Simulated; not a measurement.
Sg XI, 96 electrons, occupied as [Rn] 5f10 (the NIST ground configuration). Method: scalar-relativistic Kohn-Sham, PBEsol, spin-unpolarised, spherical densities, point nucleus; computed with a radial shooting solver on a logarithmic mesh with Libxc functionals.

Unscreened Slater integrals over Kohn-Sham orbitals (cm^-1).

| integral | value |
|---|---|
| F0(6p,6p) | 163410 |
| F2(6p,6p) | 90478 |
| F0(6p,5f) | 188420 |
| F2(6p,5f) | 79843 |
| G2(6p,5f) | 39350 |
| G4(6p,5f) | 31724 |
| F0(6p,6s) | 175910 |
| G1(6p,6s) | 107730 |
| F0(6p,5d) | 195820 |
| F2(6p,5d) | 70367 |
| G1(6p,5d) | 19732 |
| G3(6p,5d) | 19622 |
| F0(5f,5f) | 250940 |
| F2(5f,5f) | 128860 |
| F4(5f,5f) | 86161 |
| F6(5f,5f) | 64106 |
| F0(5f,6s) | 213620 |
| G3(5f,6s) | 57574 |
| F0(5f,5d) | 272940 |
| F2(5f,5d) | 138600 |
| F4(5f,5d) | 92632 |
| G1(5f,5d) | 171380 |
| G3(5f,5d) | 107850 |
| G5(5f,5d) | 77791 |
| F0(6s,6s) | 193970 |
| F0(6s,5d) | 224930 |
| G2(6s,5d) | 40826 |
| F0(5d,5d) | 302610 |
| F2(5d,5d) | 160020 |
| F4(5d,5d) | 109730 |

Derived for the open shells (J is the average intra-shell exchange parameter used in DFT+U). 5f: F4/F2 = 0.669, F6/F2 = 0.497, J = (286 F2 + 195 F4 + 250 F6)/6435 = 10830 cm^-1.

The calculation behind this took 0.21 s on one thread (processor not recorded).
